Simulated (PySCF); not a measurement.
Several orderings of computed values.

All species are isolated and taken at one optimised geometry, non-relativistic unless stated. Electronic properties by PySCF.

The conformers computed, where there is a choice (atom-mapped SMILES and torsion angles):
- `[CH2:1]=[C:2]([Cl:3])/[CH:4]=[C:5](/[CH3:6])[F:7]`: C1–C2–C4–C5 179°
- `[BH2:1][PH2+:2][BH2-:3][CH3:4]`: B1–P2–B3–C4 64°
- `[CH3:1][CH:2]([CH3:3])[O:4][C@@H:5]([CH3:6])[C@H:7]([F:8])[C:9]#[N:10]`: C1–C2–O4–C5 -159°, C2–O4–C5–C6 97°, O4–C5–C7–F8 -178°
- `[CH:1]#[C:2][SiH2:3][PH:4][SiH3:5]`: C2–Si3–P4–Si5 -44°
- `[CH3:1][Si:2]([PH2:3])([PH2:4])[C@@H:5]1[CH2:6][CH2:7][C@@H:8]1[C:9]#[N:10]`: C1–Si2–C5–C6 -66°, H–P3–Si2–C1 -157°, H–P3–Si2–C1 -63°, H–P4–Si2–C1 162°, H–P4–Si2–C1 67°
- `[CH2:1]=[CH:2]/[C:3]([F:4])=[C:5](/[CH3:6])[Cl:7]`: C1–C2–C3–F4 -1°
- `[BH3-:1][N+:2]#[C:3][CH2:4][O:5][CH:6]=[O:7]`: C3–C4–O5–C6 91°, C4–O5–C6–O7 0°
- `[O:1]=[C:2]([OH:3])[SiH2:4][F:5]`: O1–C2–Si4–F5 180°, H–O3–C2–O1 0°

The conformers of `FCc1ccsc1[SiH]1OCCO1` aren't listed.

**Question.** Rank by vertical ionisation energy, lowest first (ΔSCF PBE0/def2-SVPD at PBE0-D3(BJ)/def2-SVP geometries).
A. `C=C(Cl)/C=C(/C)F`
B. `[SiH2](P[SiH3])C#C`
C. `B[PH2+][BH2-]C`
D. `CC(C)O[C@@H](C)[C@H](F)C#N`

**Answer.** A (8.53 eV), B (9.19 eV), D (9.84 eV), C (9.94 eV).

**Question.** Give the two extremes of that set in kJ/mol.

**Answer.** `C=C(Cl)/C=C(/C)F`: 823 kJ/mol; `B[PH2+][BH2-]C`: 959 kJ/mol.

**Question.** Rank by dipole moment, highest first (PBE0/def2-SVPD at PBE0-D3(BJ)/def2-SVP geometries).
A. `C=C(Cl)/C=C(/C)F`
B. `[BH2-]([PH2+]B)C`
C. `C[Si](P)(P)[C@@H]1CC[C@@H]1C#N`
D. `P([SiH3])[SiH2]C#C`

**Answer.** C (4.02 D), B (3.71 D), A (2.98 D), D (1.18 D).

**Question.** Rank by smallest rotational constant, highest first (PBE0-D3(BJ)/def2-SVP).
A. `C[Si](P)(P)[C@@H]1CC[C@@H]1C#N`
B. `CC(C)O[C@@H](C)[C@H](F)C#N`
C. `O=C(O)[SiH2]F`
D. `F[B@-]1(Br)[PH2+][B@H-](Br)[PH2+]1`
E. `B[PH2+][BH2-]C`
F. `C=C/C(F)=C(/C)Cl`
G. `[BH3-][N+]#CCOC=O`

**Answer.** E (2.772 GHz), C (2.052 GHz), G (1.164 GHz), F (1.069 GHz), B (0.691 GHz), A (0.620 GHz), D (0.326 GHz).

**Question.** Rank by lowest singlet excitation, lowest first (TDDFT PBE0/def2-SVPD at PBE0-D3(BJ)/def2-SVP geometries).
A. `FCc1ccsc1[SiH]1OCCO1`
B. `C=C(Cl)/C=C(/C)F`
C. `CC(C)O[C@@H](C)[C@H](F)C#N`
D. `[BH3-][N+]#CCOC=O`
E. `C[Si](P)(P)[C@@H]1CC[C@@H]1C#N`
F. `B[PH2+][BH2-]C`

**Answer.** F (4.02 eV), D (5.08 eV), B (5.40 eV), A (5.52 eV), E (5.63 eV), C (6.54 eV).

**Question.** Give the two extremes of that set as wavelengths.

**Answer.** `B[PH2+][BH2-]C`: 308 nm; `CC(C)O[C@@H](C)[C@H](F)C#N`: 190 nm.

**Question.** Rank by HOMO–LUMO gap, highest first (PBE0/def2-SVPD at PBE0-D3(BJ)/def2-SVP geometries).
A. `C=C(Cl)/C=C(/C)F`
B. `C[Si](P)(P)[C@@H]1CC[C@@H]1C#N`
C. `FCc1ccsc1[SiH]1OCCO1`
D. `CC(C)O[C@@H](C)[C@H](F)C#N`

**Answer.** D (7.73 eV), B (6.72 eV), C (6.18 eV), A (5.58 eV).

**Question.** By how much do the two ends of that ranking differ?

**Answer.** By 2.15 eV, between `CC(C)O[C@@H](C)[C@H](F)C#N` and `C=C(Cl)/C=C(/C)F`.

**Question.** Rank by HOMO energy, lowest first (PBE0/def2-SVPD at PBE0-D3(BJ)/def2-SVP geometries).
A. `FCc1ccsc1[SiH]1OCCO1`
B. `C#C[SiH2]P[SiH3]`
C. `B[PH2+][BH2-]C`
D. `C[Si](P)(P)[C@@H]1CC[C@@H]1C#N`
E. `C=C(Cl)/C=C(/C)F`

**Answer.** C (-7.91 eV), B (-7.42 eV), A (-7.13 eV), D (-6.82 eV), E (-6.69 eV).

Wall times: PBE0-D3(BJ)/def2-SVP geometry optimisation (7 runs, 8 to 23 atoms), 29 s to 11 min each on one thread; TDDFT PBE0/def2-SVPD (7 runs, 12 to 23 atoms), 28 s to 5.5 min each on 1 to 2 threads. They ran on various Arm Neoverse and Intel Xeon processors (where recorded). The times give a sense of scale, and aren't a controlled comparison. Some hosts were shared, so the times are rough.
